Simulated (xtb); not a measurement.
Relaxation of [Ta(O)F2]+ (intended: SMILES [O]=[Ta+]([F])[F]; bond Ta1-F4 stretched by 0.5 A). Method: GFN2-xTB in xtb 6.7.1.

```bash
xtb start.xyz --gfn 2 --chrg 1 --uhf 0 --ohess vtight --cycles 600 --iterations 500
```

```xyz
4

Ta    -0.411955     0.540679     0.093010
O      0.444209     0.847008    -1.405090
F      0.974868     0.388341     1.378767
F     -1.006996    -1.775980    -0.066644
```

Output:

```
   -------------------------------------------------
          |                Calculation Setup                |
           -------------------------------------------------

          program call               : xtb start.xyz --gfn 2 --chrg 1 --uhf 0 --ohess vtight --cycles 600 --iterations 500
          coordinate file            : start.xyz


           -------------------------------------------------
          |                 G F N 2 - x T B                 |
           -------------------------------------------------

        Reference                      10.1021/acs.jctc.8b01176
      * Hamiltonian:
        H0-scaling (s, p, d)           1.850000    2.230000    2.230000
        zeta-weighting                 0.500000
      * Dispersion:
        s8                             2.700000
        a1                             0.520000
        a2                             5.000000
        s9                             5.000000
      * Repulsion:
        kExp                           1.500000    1.000000
        rExp                           1.000000
      * Coulomb:
        alpha                          2.000000
        third order                    shell-resolved
        anisotropic                    true
        a3                             3.000000
        a5                             4.000000
        cn-shift                       1.200000
        cn-exp                         4.000000
        max-rad                        5.000000


          ...................................................
          :                      SETUP                      :
          :.................................................:
          :  # basis functions                  22          :
          :  # atomic orbitals                  21          :
          :  # shells                            9          :
          :  # electrons                        24          :
          :  max. iterations                   500          :
          :  Hamiltonian                  GFN2-xTB          :
          :  restarted?                      false          :
          :  GBSA solvation                  false          :
          :  PC potential                    false          :
          :  electronic temp.          300.0000000     K    :
          :  accuracy                    1.0000000          :
          :  -> integral cutoff          0.2500000E+02      :
          :  -> integral neglect         0.1000000E-07      :
          :  -> SCF convergence          0.1000000E-05 Eh   :
          :  -> wf. convergence          0.1000000E-03 e    :
          :  Broyden damping             0.4000000          :
          :  net charge                          1          :
          :  unpaired electrons                  0          :
          ...................................................

 iter      E             dE          RMSdq      gap      omega  full diag
   1    -14.8224798 -0.148225E+02  0.133E+01    1.04       0.0  T
   2    -14.8308381 -0.835836E-02  0.128E+01    1.96       1.0  T
   3    -15.0166269 -0.185789E+00  0.693E+00    1.49       1.0  T
   4    -14.9397558  0.768711E-01  0.732E+00    1.30       1.0  T
   5    -14.9915528 -0.517970E-01  0.462E+00    1.11       1.0  T
   6    -15.0139786 -0.224258E-01  0.206E+00    1.62       1.0  T
   7    -15.0040401  0.993848E-02  0.375E+00    1.60       1.0  T
   8    -15.0186659 -0.146258E-01  0.533E-01    1.51       1.0  T
   9    -15.0186960 -0.301714E-04  0.425E-01    1.48       1.0  T
  10    -15.0188727 -0.176665E-03  0.901E-02    1.48       1.0  T
  11    -15.0188789 -0.615133E-05  0.386E-02    1.49       1.3  T
  12    -15.0188806 -0.172713E-05  0.643E-03    1.49       7.8  T
  13    -15.0188806 -0.209907E-07  0.288E-03    1.49      17.4  T
  14    -15.0188806 -0.272876E-08  0.839E-04    1.48      59.6  T
  15    -15.0188806 -0.106511E-08  0.180E-04    1.48     278.4  T

   *** convergence criteria satisfied after 15 iterations ***

         #    Occupation            Energy/Eh            Energy/eV
      -------------------------------------------------------------
         1        2.0000           -1.1181924             -30.4276
       ...           ...                  ...                  ...
         6        2.0000           -0.7820360             -21.2803
         7        2.0000           -0.7658873             -20.8409
         8        2.0000           -0.7510447             -20.4370
         9        2.0000           -0.7493506             -20.3909
        10        2.0000           -0.7383764             -20.0922
        11        2.0000           -0.7334757             -19.9589
        12        2.0000           -0.7325542             -19.9338 (HOMO)
        13                         -0.6779874             -18.4490 (LUMO)
        14                         -0.6049820             -16.4624
        15                         -0.5999942             -16.3267
        16                         -0.5638004             -15.3418
[...]
        13                         -0.6672246             -18.1561 (LUMO)
        14                         -0.5884127             -16.0115
        15                         -0.5848047             -15.9133
        16                         -0.5325882             -14.4925
        17                         -0.5061157             -13.7721
        18                         -0.4881934             -13.2844
        19                         -0.0723000              -1.9674
        20                          0.1987423               5.4081
        21                          0.2064522               5.6179
      -------------------------------------------------------------
                  HL-Gap            0.0768773 Eh            2.0919 eV
             Fermi-level           -0.7056633 Eh          -19.2021 eV

     #   Z          covCN         q      C6AA      α(0)
     1  73 Ta       2.040     1.591   351.286    45.489
     2   8 O        0.722    -0.233    18.660     5.788
     3   9 F        0.659    -0.179    11.042     3.922
Refinement of some symmetry elements was terminated before convergence was reached.
Some symmetry elements may remain unidentified.
Molecule has the following symmetry elements: (sigma)
It seems to be the Cs point group
     4   9 F        0.659    -0.179    11.043     3.922

 Mol. C6AA /au·bohr⁶  :        832.994079
 Mol. C8AA /au·bohr⁸  :      85436.612527
 Mol. α(0) /au        :         59.121707


Wiberg/Mayer (AO) data.
largest (>0.10) Wiberg bond orders for each atom

 ---------------------------------------------------------------------------
     #   Z sym  total        # sym  WBO       # sym  WBO       # sym  WBO
 ---------------------------------------------------------------------------
     1  73 Ta   4.632 --     2 O    2.246     4 F    1.193     3 F    1.193
     2   8 O    2.552 --     1 Ta   2.246     3 F    0.153     4 F    0.153
     3   9 F    1.418 --     1 Ta   1.193     2 O    0.153
     4   9 F    1.418 --     1 Ta   1.193     2 O    0.153
 ---------------------------------------------------------------------------

Topologies differ in total number of bonds
Writing topology from bond orders to xtbtopo.mol

molecular dipole:
                 x           y           z       tot (Debye)
 q only:       -1.588       1.253       0.415
   full:       -2.644       1.533       1.370       8.513
molecular quadrupole (traceless):
                xx          xy          yy          xz          yz          zz
 q only:        2.018      -3.376       0.368      -0.895       1.146      -2.386
  q+dip:        3.558      -4.991      -0.050      -2.060       2.396      -3.508
   full:        4.064      -5.518       0.407      -1.535       2.986      -4.472

           -------------------------------------------------
          |                Geometry Summary                 |
           -------------------------------------------------

      molecular mass/u    :      234.9440869
   center of mass at/Å    :       -0.3241501       0.2644161       0.0738884
  moments of inertia/u·Å² :        0.9924376E+02   0.1047151E+03   0.1509203E+03
rotational constants/cm⁻¹ :        0.1698609E+00   0.1609857E+00   0.1116989E+00

 * 1 selected distances

     #   Z          #   Z                                           value/Å
     1  73 Ta       2   8 O                                       1.7540724 (max)

 * 1 distinct bonds (by element types)

   Z      Z             #   av. dist./Å        max./Å        min./Å
   8 O   73 Ta          1     1.7540724     1.7540724     1.7540724

           -------------------------------------------------
          |               Frequency Printout                |
           -------------------------------------------------
 projected vibrational frequencies (cm⁻¹)
eigval :       -0.00    -0.00    -0.00     0.00     0.00     0.00
eigval :      128.94   177.57   187.62   346.84   353.17   670.56
 reduced masses (amu)
   1: 71.40   2:143.06   3:143.60   4: 66.61   5: 55.24   6: 26.07   7: 45.50   8: 34.21
   9: 31.76  10: 27.20  11: 31.78  12: 28.41
 IR intensities (km·mol⁻¹)
   1: 10.15   2:  4.27   3:  8.55   4:  2.91   5:  4.85   6: 17.66   7: 31.01   8: 20.67
   9: 25.21  10:  1.94  11:  0.49  12: 12.96
 Raman intensities (Ä⁴*amu⁻¹)
   1:  0.00   2:  0.00   3:  0.00   4:  0.00   5:  0.00   6:  0.00   7:  0.00   8:  0.00
   9:  0.00  10:  0.00  11:  0.00  12:  0.00
 output can be read by thermo (or use thermo option).
 writing <g98.out> molden fake output.
 recommended (thermochemical) frequency scaling factor: 1.0
           -------------------------------------------------
          |             Thermodynamic Functions             |
           -------------------------------------------------

cs  symmetry found (for desy threshold:  0.10E+00) used in thermo

          ...................................................
          :                      SETUP                      :
          :.................................................:
          :  # frequencies                           6      :
          :  # imaginary freq.                       0      :
          :  linear?                             false      :
          :  only rotor calc.                    false      :
          :  symmetry                               cs      :
          :  rotational number                       1      :
          :  scaling factor                  1.0000000      :
          :  rotor cutoff                   50.0000000 cm⁻¹ :
          :  imag. cutoff                  -20.0000000 cm⁻¹ :
          :.................................................:

    mode    ω/cm⁻¹     T·S(HO)/kcal·mol⁻¹    T·S(FR)/kcal·mol⁻¹   T·S(vib)
   ------------------------------------------------------------------------
       1    128.94    -0.88305 ( 97.79%)    -0.77558 (  2.21%)    -0.88067
       2    177.57    -0.70178 ( 99.38%)    -0.68087 (  0.62%)    -0.70165
       3    187.62    -0.67120 ( 99.50%)    -0.66458 (  0.50%)    -0.67117
   ------------------------------------------------------------------------

   temp. (K)  partition function   enthalpy   heat capacity  entropy
                                   cal/mol     cal/K/mol   cal/K/mol   J/K/mol
 298.15  VIB   9.86                 1697.757      9.658     10.234
         ROT  0.957E+05              888.752      2.981     25.772
         INT  0.943E+06             2586.509     12.638     36.006
         TR   0.348E+28             1481.254      4.968     42.245
         TOT                        4067.7634    17.6066    78.2514   327.4040

       T/K    H(0)-H(T)+PV         H(T)/Eh          T*S/Eh         G(T)/Eh
   ------------------------------------------------------------------------
    298.15    0.648239E-02    0.107305E-01    0.371798E-01   -0.264493E-01
   ------------------------------------------------------------------------

         :::::::::::::::::::::::::::::::::::::::::::::::::::::
         ::                  THERMODYNAMIC                  ::
         :::::::::::::::::::::::::::::::::::::::::::::::::::::
         :: total free energy         -15.048578622901 Eh   ::
         ::.................................................::
         :: total energy              -15.022129347585 Eh   ::
         :: zero point energy           0.004248108551 Eh   ::
         :: G(RRHO) w/o ZPVE           -0.030697383866 Eh   ::
         :: G(RRHO) contrib.           -0.026449275315 Eh   ::
         :::::::::::::::::::::::::::::::::::::::::::::::::::::

optimized geometry written to: xtbopt.xyz


           -------------------------------------------------
          | TOTAL ENERGY              -15.022129347585 Eh   |
          | TOTAL ENTHALPY            -15.011398845412 Eh   |
          | TOTAL FREE ENERGY         -15.048578622901 Eh   |
          | GRADIENT NORM               0.000117139017 Eh/α |
          | HOMO-LUMO GAP               2.091936536098 eV   |
           -------------------------------------------------
```

Outcome: the intended bonds are there; minimum. Spin–orbit coupling is left out, which matters for heavy atoms. Bonds are judged by distance (1.2 times the sum of covalent radii, 1.32 for bridging hydrogen, 1.5 where pieces are held stiffly; atoms across a flat four-ring of two O, N, S or halogen bridges, and doubly bridged s-block atoms, are not joined).
